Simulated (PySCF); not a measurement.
A series of related molecules.

All values: PBE0/pcSseg-1 (PySCF) at GFN2-xTB geometries, gas phase, one conformer each.

Problem. Rank by the highest IAO charge on any atom, lowest value first.
A. `CCCn1nnc(C)c1[SiH3]`
B. `C#Cc1cn(CCC)nn1`
C. `n1nn(CCC)cc1OC`
D. `CCCN1N=NC(C)=C1C#N`

Solution. D (+0.175 e), B (+0.205 e), C (+0.238 e), A (+0.594 e).

Problem. Rank by the lowest Hirshfeld charge on any atom, highest value first.
A. `n1nc(cn1CCC)OC`
B. `C#Cc1cn(CCC)nn1`
C. `C(Cn1nnc(C)c1C#N)C`
D. `C(n1nnc(c1)CC)CC`

Solution. B (-0.130 e), D (-0.147 e), A (-0.158 e), C (-0.204 e).

All values together:

```tsv
SMILES	change	formula	μ (D)	HOMO (eV)	LUMO (eV)	lowest IAO charge (e)	highest IAO charge (e)	lowest Hirshfeld charge (e)	highest Hirshfeld charge (e)
CCCn1cc(C)nn1	parent	C6H11N3	4.46	-7.07	0.10	-0.435 (C)	+0.168 (H)	-0.150 (N)	+0.064 (H)
CCCn1cc(C#N)nn1	CH3 replaced by CN	C6H8N4	7.32	-8.08	-1.07	-0.423 (C)	+0.190 (H)	-0.207 (N)	+0.082 (H)
C=Cc1cn(CCC)nn1	CH3 replaced by vinyl	C7H11N3	4.55	-6.64	-0.69	-0.423 (C)	+0.172 (H)	-0.139 (N)	+0.068 (H)
CCCn1nnc(C)c1[SiH3]	H replaced by SiH3	C6H13N3Si	4.12	-7.13	-0.36	-0.437 (C)	+0.594 (Si)	-0.150 (N)	+0.314 (Si)
CCCn1cc(OC)nn1	CH3 replaced by OCH3	C6H11N3O	3.05	-6.45	0.03	-0.423 (C)	+0.238 (C)	-0.158 (N)	+0.079 (C)
C#Cc1cn(CCC)nn1	CH3 replaced by ethynyl	C7H9N3	4.96	-7.00	-0.44	-0.424 (C)	+0.205 (H)	-0.130 (N)	+0.095 (H)
CCCn1nnc(C)c1C#N	H replaced by CN	C7H10N4	1.61	-7.78	-1.50	-0.439 (C)	+0.175 (H)	-0.204 (N)	+0.076 (C)
CCCn1cc(CC)nn1	CH3 replaced by C2H5	C7H13N3	4.42	-7.07	0.10	-0.423 (C)	+0.168 (H)	-0.147 (N)	+0.064 (H)
```

Conformers: `[CH3:1][CH2:2][CH2:3][n:4]1[cH:5][c:6]([CH3:7])[n:8][n:9]1` with C1–C2–C3–N4 64°, C2–C3–N4–C5 -96°; `[CH3:1][CH2:2][CH2:3][n:4]1[cH:5][c:6]([C:7]#[N:8])[n:9][n:10]1` with C1–C2–C3–N4 68°, C2–C3–N4–C5 84°; `[CH2:1]=[CH:2][c:3]1[cH:4][n:5]([CH2:6][CH2:7][CH3:8])[n:9][n:10]1` with C1–C2–C3–C4 -1°, C4–N5–C6–C7 -104°, N5–C6–C7–C8 66°; `[CH3:1][CH2:2][CH2:3][n:4]1[n:5][n:6][c:7]([CH3:8])[c:9]1[SiH3:10]` with C1–C2–C3–N4 180°, C2–C3–N4–N5 106°; `[CH3:1][CH2:2][CH2:3][n:4]1[cH:5][c:6]([O:7][CH3:8])[n:9][n:10]1` with C1–C2–C3–N4 -66°, C2–C3–N4–C5 90°, C5–C6–O7–C8 179°; `[CH:1]#[C:2][c:3]1[cH:4][n:5]([CH2:6][CH2:7][CH3:8])[n:9][n:10]1` with C4–N5–C6–C7 96°, N5–C6–C7–C8 -65°; `[CH3:1][CH2:2][CH2:3][n:4]1[n:5][n:6][c:7]([CH3:8])[c:9]1[C:10]#[N:11]` with C1–C2–C3–N4 -178°, C2–C3–N4–N5 105°; `[CH3:1][CH2:2][CH2:3][n:4]1[cH:5][c:6]([CH2:7][CH3:8])[n:9][n:10]1` with C1–C2–C3–N4 -65°, C2–C3–N4–C5 95°, C5–C6–C7–C8 -85°.

Problem. Give the shifts from the parent, `CCCn1cc(C)nn1`.

Solution. 
```csv
SMILES,change in μ (D),change in HOMO (eV),change in LUMO (eV)
CCCn1cc(C#N)nn1,+2.86,-1.01,-1.17
C=Cc1cn(CCC)nn1,+0.09,+0.43,-0.79
CCCn1nnc(C)c1[SiH3],-0.34,-0.06,-0.46
CCCn1cc(OC)nn1,-1.41,+0.62,-0.07
C#Cc1cn(CCC)nn1,+0.50,+0.07,-0.54
CCCn1nnc(C)c1C#N,-2.85,-0.71,-1.60
CCCn1cc(CC)nn1,-0.04,0.00,0.00
```

Cost: 8 timed runs behind this (PBE0/pcSseg-1 NMR shielding; inputs of 18 to 23 atoms) needed 51 s to 3.1 min of wall time each (median 83 s), on one thread of various Arm Neoverse processors (where recorded). Some hosts were shared with other jobs.
